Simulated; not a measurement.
Results at the PBE0-D4/def2-TZVP geometry: LUMO energy (PBE0/def2-TZVPP) 0.70 eV; HOMO energy (B3LYP/def2-TZVPP) -7.26 eV; size of the dipole moment (PBE/def2-TZVPP) 4.08 D.

Task: Which molecule gave them?
A. `CP(C)(C)=O`
B. `CC(C)c1cccc(O)c1`
C. `CCC(N)CN`
D. `[As]#[As]`

Result: A. The others give `CC(C)c1cccc(O)c1`: -0.10, -6.18, 1.56; `[As]#[As]`: -2.62, -7.20, 0.00; `CCC(N)CN`: 0.78, -6.34, 0.44.

B3LYP here is the variant with VWN-RPA as its local correlation; programs differ in this.

Wall times of runs on species here: PBE0-D4/def2-TZVP vibrational analysis (2 runs), 3.6 s to 3.9 min each. They ran on 4 threads of Arm Neoverse V1 or Arm Neoverse V2. Shared hosts; development build.
